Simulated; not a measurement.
Input (FCI/STO-3G):

Input:
```yaml
crystal:
  periodic: [false, false, false]
  atoms:
    - {symbol: Se, position_ang: [-0.25163197, 0.14091670, -0.01398978]}
    - {symbol: F, position_ang: [-1.02435642, -1.47659625, 0.26426402]}
    - {symbol: F, position_ang: [0.72848531, 1.57343437, -0.54137923]}
    - {symbol: F, position_ang: [1.24648076, -0.62919008, 0.32996550]}
basis:
  gaussian:
    orbitals: STO-3G
magnetization: {spin_polarized: true, initial_magnetization: 1}
correlation: {method: fci, electrons: outside_noble_gas}
```

Output:

```
WARN dft: RAYON_NUM_THREADS=1 ignored (pool sized by the plan → 1); use --threads N
Functional definition: HF
integrals: 0.01 GiB planned
517 factors; integrals over basis functions are off by at most 6.8e-8 eV
mean field: 0.14 GiB planned
mean field evaluation 1: about -72579.8737 eV, gradient 1.6e1 eV
mean field evaluation 2: about -72580.0375 eV, gradient 1.6e1 eV
mean field evaluation 4: about -72583.6378 eV, gradient 2.8e0 eV
mean field evaluation 8: about -72582.2401 eV, gradient 6.0e0 eV
mean field evaluation 16: about -72585.7276 eV, gradient 1.9e-5 eV
mean field evaluation 32: about -72582.0027 eV, gradient 6.2e0 eV
mean field -72585.72764512 eV, -2667.4762905848 hartree, gradient 2.7e-6 eV, S^2 0.914793; 2 other end points of the search recorded, 0 dependent functions left out
17 core orbitals not correlated
reference -72584.67188469 eV, -2667.4374921047 hartree; 14, 13 occupied and 2, 3 virtual orbitals, 517 factors
configuration interaction: 0.04 GiB planned
state -72588.22458464 eV, -2667.5680514198 hartree
Total energy: -72588.22458464 eV, -2667.5680514198 hartree
```

The determinant is spin-contaminated: <S^2> is 0.91 against 0.75 for a pure state.
